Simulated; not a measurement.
CH₉GaSi₂, SMILES `[SiH3][CH]([SiH3])[GaH2]`. Total charge 0; spin multiplicity 1. Geometry: relaxed with PBE0-D4/def2-TZVP.

```xyz
13

Si   -1.061    0.189   -1.321
C     0.138   -0.526   -0.079
Si    1.632    0.577    0.107
Ga   -0.794   -0.796    1.638
H    -0.552    0.043   -2.712
H    -2.388   -0.489   -1.249
H    -1.278    1.634   -1.040
H     0.469   -1.508   -0.435
H     2.267    0.872   -1.207
H     1.233    1.867    0.732
H     2.659   -0.060    0.979
H    -0.880   -2.242    2.238
H    -1.445    0.441    2.349
```

(1) What is the dipole moment at r2SCAN/def2-TZVPP? (Best estimate.)

(2) And with PBE, B3LYP, ωB97M-V? (Estimate.)

(3) Give the Mulliken charges with r2SCAN, B3LYP, ωB97M-V in def2-TZVPP. (Estimate.)

Answers

(1) The program gave: 0.79 D, with components (0.12, -0.78, -0.02) D in this frame, pointing from negative to positive charge.

(2) The calculation gave: PBE 0.76 D, B3LYP 0.77 D, ωB97M-V 0.79 D.

(3) The program gave:
```tsv
atom	r2SCAN	B3LYP	ωB97M-V
Si1	0.24	0.21	0.13
C2	-0.30	-0.24	-0.44
Si3	0.24	0.20	0.13
Ga4	0.22	0.18	0.18
H5	-0.07	-0.06	-0.02
H6	-0.08	-0.07	-0.03
H7	-0.06	-0.05	-0.01
H8	0.10	0.11	0.15
H9	-0.07	-0.06	-0.02
H10	-0.06	-0.05	-0.01
H11	-0.07	-0.07	-0.03
H12	-0.06	-0.05	-0.02
H13	-0.04	-0.04	0.00
```

B3LYP here is the variant with VWN-RPA as its local correlation; programs differ in this.

Wall-clock times of runs on this molecule (13 atoms): PBE0-D4/def2-TZVPP single point, 5.5 s; B97M-V/def2-TZVPP single point, 14 s; wB97M-V/def2-TZVPP single point, 19 s; PBE0-D4/def2-TZVP relaxation, 2.4 min; PBE0-D4/def2-TZVP vibrational analysis, 3.9 min. They ran on 4 threads of Arm Neoverse V2. The hosts were shared, and the program was a development build.
